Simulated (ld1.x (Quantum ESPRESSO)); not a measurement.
# Logarithmic derivatives: At (Z = 85), TM

ld1.x (Quantum ESPRESSO) 7.5 input, shortened:

```
&input
   title='At', zed=85., rel=2, dft='PZ', iswitch=3,
   config='[Xe] 4f14 5d10 6s2 6p5', rel_dist='average'
 /
 &inputp
   pseudotype=2, tm=.true., lloc=0,
   nlcc=.true., new_core_ps=.true., rcore=1.10
 /
2
6P  2  1   5.00   0.00  1.90  1.90  0.0
6S  1  0   2.00   0.00  1.80  1.80  0.0
 &test
   configts(1)='6s2 6p5'
 /
```

Open shells are filled in proportion to 2j + 1 (rel_dist='average').

The phase is arctan(r·u′/u) with u = r·R(r), unwrapped; energies in Ry, scanned from -3 to 5 Ry. A pole is an energy at which the radial function vanishes at the test radius. The pseudo phase is shifted by a multiple of π to meet the all-electron one at the reference energy, and phase errors are pseudo minus all-electron; the curves can meet again beyond the range given. Levels narrower than the energy grid can be missing from the lists of poles.

```tsv
channel	radius (bohr)	reference energy (Ry)	poles, all-electron	poles, pseudo	unbroken range about the reference energy with phases within 0.05 rad	phase error 1 Ry above the reference energy (rad)
s	2.04	-1.43	1.69	1.53	below 4.2	-0.003
p1/2	2.04	-0.67	3.52	3.23	the whole range	-0.005
p3/2	2.04	-0.45	4.97	3.95	below 3.7	-0.025
```

Phases in the p3/2 channel:

| E (Ry) | all-electron | pseudo |
| --- | --- | --- |
| -3.00 | 1.219 | 1.208 |
| -2.76 | 1.198 | 1.187 |
| -2.52 | 1.173 | 1.163 |
| -2.28 | 1.143 | 1.134 |
| -2.04 | 1.108 | 1.099 |
| -1.80 | 1.065 | 1.057 |
| -1.56 | 1.012 | 1.006 |
| -1.32 | 0.945 | 0.940 |
| -1.08 | 0.858 | 0.854 |
| -0.84 | 0.742 | 0.740 |
| -0.60 | 0.587 | 0.586 |
| -0.36 | 0.377 | 0.377 |
| -0.12 | 0.109 | 0.106 |
| 0.12 | -0.195 | -0.205 |
| 0.36 | -0.485 | -0.505 |
| 0.60 | -0.724 | -0.750 |
| 0.84 | -0.905 | -0.936 |
| 1.08 | -1.039 | -1.072 |
| 1.32 | -1.139 | -1.174 |
| 1.56 | -1.216 | -1.251 |
| 1.80 | -1.276 | -1.312 |
| 2.04 | -1.324 | -1.361 |
| 2.28 | -1.363 | -1.402 |
| 2.52 | -1.396 | -1.436 |
| 2.76 | -1.424 | -1.465 |
| 3.00 | -1.448 | -1.491 |
| 3.24 | -1.469 | -1.514 |
| 3.48 | -1.487 | -1.535 |
| 3.72 | -1.504 | -1.554 |
| 3.96 | -1.519 | -1.572 |
| 4.20 | -1.533 | -1.589 |
| 4.44 | -1.546 | -1.605 |
| 4.68 | -1.558 | -1.621 |
| 4.92 | -1.569 | -1.637 |

Time and hardware: the calculation behind this took 1.9 s of wall time on one thread (processor not recorded).
